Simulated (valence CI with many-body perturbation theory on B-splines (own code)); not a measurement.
## Questions on Ra5+

Level of theory: valence CI with perturbative core correlation (CI+MBPT): five valence electrons over a frozen Dirac-Fock core [Xe] 4f14 5d10, radial functions for each j: 9 s, 9 p, 8 d, 6 f, 3 g, 1 h, with the one-electron correlation potential Σ1, the two-electron term Σ2, the three-electron term Σ3, Breit, model QED; selected CI, second order for the rest, scaled by the run's own slope (own B-spline code, finite nucleus).

With an open or low-lying f shell, different configurations can be misplaced against each other by up to about 5,000 cm⁻¹. No measured levels were compared; by estimate levels hold to about 250 cm⁻¹ or 0.2 % of their energy and the worst to 1 %, as in measured heavy ions of charge 2 to 7; those with d or f electrons hold less well. Among the levels kept, up to 1000 cm⁻¹ of a level comes from second order outside the variational space, and about a tenth of that is noise between levels of different J, which matters for small intervals.

Levels are named by their leading jj configuration (3d3/2^4 stands for four electrons in 3d with j = 3/2), which in mixed levels can hold well under half, so a name can repeat and another be missing.

Rates and lifetimes use the calculated energies. Strong lines usually hold to 10 to 20 %, long lifetimes can be off by a factor of two.

Problem. What is the ground level?

Solution. (6s^2 6p1/2^2 6p3/2) J=3/2, composition 40 % 6s²6p³ ²P° + 35 % 6s²6p³ ⁴S° + 23 % 6s²6p³ ²D°, g = 1.443.

Problem. Name the longest-lived excited levels whose lifetime is computed, and their main decay.

Solution. (5f7/2 6s^2 6p1/2 6p3/2) J=11/2 at 208130 cm⁻¹ lives 14.0 ms, mostly by E2 to (5f7/2 6s^2 6p1/2^2) J=7/2; (6s^2 6p1/2 6p3/2^2) J=5/2 at 55106 cm⁻¹ lives 1.78 ms, mostly by M1 to (6s^2 6p1/2^2 6p3/2) J=3/2; (5f7/2 6s^2 6p1/2 6p3/2) J=9/2 at 202560 cm⁻¹ lives 1.25 ms, mostly by E2 to (6s^2 6p1/2 6p3/2^2) J=5/2.

Problem. What is the ionisation energy?

Solution. 64.965 eV; NIST lists 64 ± 2 eV (theoretical).

Problem. Where does the other parity begin?

Solution. At (6s^2 6p1/2^2 6d3/2) J=3/2, 160610 cm⁻¹.

Problem. Among levels below 224230 cm⁻¹, which E1 lines absorb most strongly from the ground level?

Solution. to (6s^2 6p1/2^2 6d5/2) J=5/2 at 55.81 nm, f = 0.554; to (6s^2 6p1/2^2 7s) J=1/2 at 50.17 nm, f = 0.217; to (6s 6p1/2^2 6p3/2^2) J=3/2 at 52.96 nm, f = 0.164.

Problem. How well does LS coupling describe the low levels?

Solution. Among the lowest 20 levels the leading LS term, summed over configurations, holds 52 % on average. For single configurations the figures are 49 % in LS and 84 % in jj coupling. Terms mix most in the J = 5/2 level at 179190 cm⁻¹, where the leading one holds 24 %.

Problem. What are the static dipole polarisabilities of the lowest levels?

Solution. (6s^2 6p1/2^2 6p3/2) J=3/2 5.93 (tensor -0.067); (6s^2 6p1/2 6p3/2^2) J=3/2 6.54 (tensor 0.030); (6s^2 6p1/2 6p3/2^2) J=5/2 6.56 (tensor 0.023); (6s^2 6p1/2 6p3/2^2) J=1/2 6.63 bohr³, of which the core gives 1.08.

Run time: the run behind this needed 7.6 min (wall time) on one thread of Intel Xeon Platinum 8259CL (Skylake/Cascade Lake). The host was shared with other jobs, which can slow a run.
